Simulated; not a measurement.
Isolated molecules relaxed with PBE0-D4/def2-TZVP; ΔE leaves out vibrations. CCSD(T)/CBS adds triple-zeta CCSD(T) − MP2 to the extrapolated MP2 energy (def2 sets, frozen cores). This one scheme is used for every species. Functionals use def2-TZVPP. B3LYP here is the variant with VWN-RPA as its local correlation; programs differ in this. Scalar relativity is left out up to krypton. Each species was taken in one conformer, which may not be the lowest.

Reaction (ligand exchange at a Zn–Cl bond): `CC(C)[O][Zn][Cl]` + H–F → `CC(C)[O][Zn][F]` + HCl

(1) Is it downhill or uphill in electronic energy at CCSD(T)/CBS, and by how much? (An estimate is asked.)

(2) What do these levels give: PBE-D4, r2SCAN-D4, PBE0-D4, B3LYP-D4, B2PLYP, PBE, PBE0, B3LYP, MP2/def2-TZVPP, SCS-MP2/def2-TZVPP, CCSD(T)/def2-TZVPP, SCS-MP2/def2-QZVPP? (An estimate is asked.)

Largest T1 diagnostic among the species: 0.016.

Results:

(1) The program gave: Uphill: ΔE = +67.3 kJ/mol.

(2) The program gave: PBE-D4 59.0, r2SCAN-D4 61.1, PBE0-D4 68.9, B3LYP-D4 60.4, B2PLYP 59.7, PBE 56.9, PBE0 66.9, B3LYP 57.0, MP2/def2-TZVPP 66.8, SCS-MP2/def2-TZVPP 61.8, CCSD(T)/def2-TZVPP 63.5, SCS-MP2/def2-QZVPP 63.0 kJ/mol.

From PBE to PBE0 (25 % exact exchange), in def2-TZVPP and without D4, ΔE moves by +10.0 kJ/mol. The D4 term adds +3.4 kJ/mol with B3LYP and +2.0 kJ/mol with PBE0; it sums over pairs of atoms, weighted by their polarisabilities, and B3LYP, whose exchange is more repulsive, gets the larger term.

Wall times of runs on species here (2 to 13 atoms): CCSD(T)/def2-TZVPP single point (2 runs), 0.25 s each on 2 threads; PBE0-D4/def2-TZVP relaxation (4 runs), 0.65 to 73 s each on 2 threads, plus one NVIDIA H100 GPU for 2 of the runs. The processor was AMD EPYC 7R13 (where recorded). Some hosts and some GPUs were shared with other jobs. The program was a development build.
